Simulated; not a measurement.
H$_{2}$BO$_{3}$, charge -1, singlet, geometry from GFN2-xTB (a state made from the parent by changing its charge) (a gas-phase anion, which may not be bound at this level); the program with MP2/6-31G.

The program was given this input:
Input:
```yaml
crystal:
  periodic: [false, false, false]
  atoms:
    - {symbol: O, position_ang: [1.38853713, -0.51590583, 0.01051031]}
    - {symbol: B, position_ang: [0.20908749, -0.07768568, 0.00158265]}
    - {symbol: O, position_ang: [-1.00172711, -0.92452147, -0.01805196]}
    - {symbol: O, position_ang: [-0.15521681, 1.35437970, 0.00929466]}
    - {symbol: H, position_ang: [-1.79094674, -0.38149600, -0.00178848]}
    - {symbol: H, position_ang: [-1.10723642, 1.45830523, -0.02014885]}
basis:
  gaussian:
    orbitals: 6-31G
total_charge: -1
magnetization: {spin_polarized: false}
correlation: {method: mp2}
```

Q: Write the output that the program gives for this input, abridged.

A: 
```
Functional definition: HF
415 factors; integrals over basis functions are off by at most 2.6e-4 eV
mean field evaluation 1: about -6812.1018 eV, gradient 3.6e1 eV
mean field evaluation 2: about -6812.1171 eV, gradient 3.6e1 eV
mean field evaluation 4: about -6815.3267 eV, gradient 3.3e0 eV
mean field evaluation 8: about -6815.3646 eV, gradient 1.1e-1 eV
mean field -6815.36468021 eV, -250.4600323776 hartree, gradient 1.3e-6 eV, S^2 0.000000; 0 other end points of the search recorded, 0 dependent functions left out
4 core orbitals not correlated
reference -6815.36468021 eV, -250.4600323776 hartree; 12, 12 occupied and 24, 24 virtual orbitals, 415 factors
second order -11.57655173 eV of doubles, -0.00000000 eV of singles
Total energy: -6826.94123194 eV, -250.8854628068 hartree
```
